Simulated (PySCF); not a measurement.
Species: B(CNMe)Me3, C5H12BN.
Geometry (PBE0-D3(BJ)/def2-SVP, Å), atoms numbered from 1 in this order:
```xyz
19
C5H12BN angstrom
B     -0.0056    0.0042   -0.7998
C      0.0040   -0.0063    0.7841
N      0.0080   -0.0117    1.9469
C      0.0110   -0.0187    3.3525
H      0.5275    0.8751    3.7307
H      0.5281   -0.9160    3.7218
H     -1.0219   -0.0208    3.7293
C      1.5624    0.0123   -1.2692
H      1.5785    0.0218   -2.3725
H      2.1236   -0.8817   -0.9484
H      2.1221    0.9012   -0.9325
C     -0.8000    1.3664   -1.2390
H     -0.8195    1.4001   -2.3419
H     -0.3101    2.2945   -0.8990
H     -1.8496    1.3959   -0.9001
C     -0.7883   -1.3579   -1.2599
H     -1.8355   -1.4067   -0.9161
H     -0.2848   -2.2857   -0.9391
H     -0.8126   -1.3726   -2.3631
```

The closed-shell ground state was solved at several levels (PySCF, density fitting, gas phase, non-relativistic).

| level | basis functions | HOMO (eV) | LUMO (eV) | gap (eV) | dipole (D) |
| --- | --- | --- | --- | --- | --- |
| B3LYP/pcJ-1 | 309 | -7.16 | -0.52 | 6.64 | 6.55 |
| PBE0/pcSseg-1 | 179 | -7.36 | -0.24 | 7.12 | 6.52 |
| KT2/pcSseg-1 | 179 | -6.20 | -1.22 | 4.98 | 6.23 |

(1) What might wB97X-D/def2-SVPD (236 basis functions) give for the same quantities?

(2) Over all these levels, which gives the widest orbital gap and which the narrowest?

(3) How far do the dipole and the HOMO energy spread over the levels?

Answers

(1) HOMO -9.20 eV, LUMO 1.46 eV, gap 10.66 eV, dipole 6.55 D.

(2) wB97X-D/def2-SVPD (range-separated hybrid) has the widest, 10.66 eV, and KT2/pcSseg-1 (GGA) the narrowest, 4.98 eV. Functional and basis both differ between the two, so the spread mixes both effects.

(3) The dipole runs from 6.23 to 6.55 D (mean 6.46 D) and the HOMO from -9.20 to -6.20 eV.

Wall-clock times with 19 atoms in the input: PBE0/pcSseg-1 NMR shielding, 32 s; KT2/pcSseg-1 NMR shielding, 37 s; B3LYP/pcJ-1 indirect spin-spin coupling, 2.5 min; TDDFT wB97X-D/def2-SVPD, 3.5 min. They ran on one thread of Arm Neoverse V1. The times give a sense of scale, and aren't a controlled comparison. The hosts were shared with other jobs, which can slow a run.
